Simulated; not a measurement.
Reactions of C2H8InNO, SMILES `C[O][In]([CH3])[NH2]`.

Calculated with an electronic-structure code (gas phase, PBE0-D4/def2-TZVP geometries, no zero-point term in ΔE). CCSD(T)/CBS is the MP2 limit (def2-TZVPP, def2-QZVPP) plus CCSD(T) − MP2 in def2-TZVPP, frozen cores. This one scheme is used for every species. DFT in def2-TZVPP. B3LYP here is the variant with VWN-RPA as its local correlation; programs differ in this. Elements past krypton have def2 core potentials. For In outer-core shells are correlated without core-valence functions, which leaves a few kJ/mol of doubt a bond. Each species was taken in one conformer, which may not be the lowest.

```tsv
reaction	B3LYP-D4 (eV)	MP2/CBS(def2) (eV)	ωB97X-V (eV)	HF/CBS(def2) (eV)
`C[O][In]([CH3])[NH2]` + H₂O → `[CH3][In]([NH2])[OH]` + CH₃OH	-0.03	-0.01	-0.05	-0.10
`C[O][In]([CH3])[NH2]` + `[CH3][AlH][Cl]` → `[CH3][Al]([CH3])[Cl]` + `[CH3][In]([NH2])[OH]`	-1.06	-1.22	-1.05	-0.96
`C[O][In]([CH3])[NH2]` + `CC(N)S` → `CSC(C)N` + `[CH3][In]([NH2])[OH]`	-0.67	-0.81	-0.67	-0.55
`C[O][In]([CH3])[NH2]` + H–F → `C[O][In]([CH3])[F]` + NH₃	-0.73	-0.57	-0.73	-0.82
```

(1) Give the CCSD(T)/CBS values in the same order. (Estimate.)

Largest T1 diagnostic: 0.016, for `C[O][In]([CH3])[F]`.

## Answers

(1) The program gave: -0.01, -1.14, -0.72, -0.61 eV.

Wall-clock times of runs on species here: PBE0-D4/def2-TZVP vibrational analysis (10 runs), 0.8 s to 3.2 min each. They ran on 2 to 4 threads of various AMD EPYC and Arm Neoverse processors (where recorded), plus one NVIDIA H100 GPU for one of the runs. Some shared hosts and GPUs; development build.
